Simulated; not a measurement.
Problem. These are the eigenvalues of the occupied orbitals of an atom or ion with whole-number occupations (eV). Method: scalar-relativistic Kohn-Sham, LDA (Slater exchange, Perdew-Wang correlation), spin-polarised, spherical densities, finite nucleus; Fermi nuclear charge, rms radius of each element as measured or else 0.836 A^(1/3) + 0.57 fm; computed with a radial shooting solver on a logarithmic mesh with Libxc functionals.

orbital  eigenvalue
1s up     -142456.7
1s down   -142456.7
2s up     -27529.18
2s down   -27529.16
2p up     -22141.22
2p down   -22141.19
3s up     -7129.977
3s down   -7129.703
3p up     -5662.414
3p down   -5662.125
3d up     -4546.666
3d down   -4546.427
4s up     -1899.255
4s down   -1899.047
4p up     -1421.426
4p down   -1421.232
4d up     -996.7058
4d down   -996.4913
4f up     -566.8512
4f down   -566.5592
5s up     -436.2004
5s down   -435.3593
5p up     -282.4067
5p down   -281.3818
5d up     -136.8698
5d down   -135.7155
6s up      -60.3079
6s down    -59.2357
6p up      -25.3568
6p down    -24.4087
5f up       -5.4630
7s up       -4.6815
5f down     -4.3025
6d up       -1.0573

Which element is it, and in what charge state? The configuration may be excited. Open shells, if any, are filled with parallel spins first.

Solution. Z = 100, fermium, charge 0: Fm in [Rn] 5f12 6d1 7s1. The list shows which subshells hold electrons but not how many an open one holds; the 1s level, -5235.2 hartree, gives Z - s = 102.3 by -(Z - s)^2/2, which with screening and relativity narrows Z to a few neighbours, and the depths of the outer levels then fix element, charge and occupations together.

Timing: the run behind this needed 0.49 s of wall time on one thread (processor not recorded).
